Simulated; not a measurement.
Program: an electronic-structure code.

input.yaml

```yaml
crystal:
  periodic: [false, false, false]
  atoms:
    - { symbol: F, position_ang: [-0.992698, 0.903748, 0.604755] }
    - { symbol: C, position_ang: [0.13891, 0.41699, -0.005186] }
    - { symbol: S, position_ang: [1.420799, -0.035523, 1.201482] }
    - { symbol: As, position_ang: [-0.248275, -1.196969, -1.146928] }
    - { symbol: H, position_ang: [0.526965, 1.201885, -0.673797] }
    - { symbol: H, position_ang: [1.738353, 1.228979, 1.568354] }
    - { symbol: H, position_ang: [-0.90562, -1.957039, 0.005372] }
    - { symbol: H, position_ang: [-1.586334, -0.619271, -1.609853] }
basis:
  gaussian: { orbitals: def2-SVP }
hamiltonian:
  xc: b3lyp
  dispersion: d4
neb:
  order_check: false
  images: 5
  f_tol: 0.05
  max_iterations: 8
  max_displacement: 0.5
  optimiser: lbfgs
  final_atoms:
    - { symbol: F, position_ang: [-0.98031045, 1.13668257, 1.00955076] }
    - { symbol: C, position_ang: [-0.12628171, 0.5678154, 0.08657671] }
    - { symbol: S, position_ang: [1.32067493, -0.18466528, 0.87516378] }
    - { symbol: As, position_ang: [-1.20510348, -0.7764514, -0.95525295] }
    - { symbol: H, position_ang: [0.19569434, 1.35861016, -0.60954888] }
    - { symbol: H, position_ang: [1.89345976, 0.97261935, 1.293924] }
    - { symbol: H, position_ang: [-0.98513098, -1.9033455, 0.05638636] }
    - { symbol: H, position_ang: [-0.0209024, -1.2284653, -1.81260077] }
  initial_path:
    images:
      - { positions_ang: [[-0.992698, 0.903748, 0.604755], [0.13891, 0.41699, -0.005186], [1.420799, -0.035523, 1.201482], [-0.248275, -1.196969, -1.146928], [0.526965, 1.201885, -0.673797], [1.738353, 1.228979, 1.568354], [-0.90562, -1.957039, 0.005372], [-1.586334, -0.619271, -1.609853]] }
      - { positions_ang: [[-0.96805083, 0.93406026, 0.67389265], [0.08553762, 0.41016944, 0.00510703], [1.3866799, -0.07610264, 1.15643661], [-0.4212974, -1.18368239, -1.05528595], [0.47412994, 1.1641153, -0.70321205], [1.7200539, 1.20758287, 1.53317031], [-0.74367579, -2.00910344, 0.12297748], [-1.44127733, -0.5042394, -1.78888708]] }
      - { positions_ang: [[-0.94340367, 0.96437252, 0.7430303], [0.03216523, 0.40334889, 0.01540007], [1.35256079, -0.11668228, 1.11139122], [-0.59431979, -1.17039579, -0.9636439], [0.42129489, 1.1263456, -0.73262711], [1.70175479, 1.18618675, 1.49798661], [-0.58173158, -2.06116789, 0.24058296], [-1.29622066, -0.3892078, -1.96792115]] }
      - { positions_ang: [[-0.9187565, 0.99468477, 0.81216794], [-0.02120715, 0.39652833, 0.0256931], [1.31844169, -0.15726192, 1.06634583], [-0.76734219, -1.15710918, -0.87200185], [0.36845983, 1.08857591, -0.76204216], [1.68345569, 1.16479062, 1.46280292], [-0.41978736, -2.11323233, 0.35818843], [-1.151164, -0.2741762, -2.14695523]] }
      - { positions_ang: [[-0.93927449, 1.04201737, 0.87796222], [-0.056232, 0.45362402, 0.04598764], [1.3191861, -0.16639637, 1.00261848], [-0.91326262, -1.03022325, -0.89975222], [0.31087133, 1.17858732, -0.71121107], [1.75345705, 1.10073353, 1.40650994], [-0.60823524, -2.04327006, 0.25758774], [-0.77441013, -0.59227257, -2.03550374]] }
      - { positions_ang: [[-0.95979247, 1.08934997, 0.94375649], [-0.09125685, 0.51071971, 0.06628218], [1.31993052, -0.17553083, 0.93889113], [-1.05918305, -0.90333733, -0.92750259], [0.25328283, 1.26859874, -0.66037998], [1.8234584, 1.03667644, 1.35021697], [-0.79668311, -1.97330778, 0.15698705], [-0.39765627, -0.91036893, -1.92405225]] }
      - { positions_ang: [[-0.98031045, 1.13668257, 1.00955076], [-0.12628171, 0.5678154, 0.08657671], [1.32067493, -0.18466528, 0.87516378], [-1.20510348, -0.7764514, -0.95525295], [0.19569434, 1.35861016, -0.60954888], [1.89345976, 0.97261935, 1.293924], [-0.98513098, -1.9033455, 0.05638636], [-0.0209024, -1.2284653, -1.81260077]] }
  spring: -5.0
```

Run as:

```bash
$ dft run input.yaml --threads 2 --pin off --max-ram 3072MiB --backend cpu --events-out ev --progress --plain --runs-dir out
```

Question: What does the program answer?

Answer: The program refused the input.

```
Error: invalid value for `neb.spring`: must be finite and > 0; got -5 eV/Å²
```

The B3LYP-D4/def2-SVP path search behind this (8 atoms in its input) lasted 0.02 s of wall time on 2 threads of Intel Xeon Gold 6455B (Sapphire Rapids). The host was shared, so the time is rough. The program was a development build.
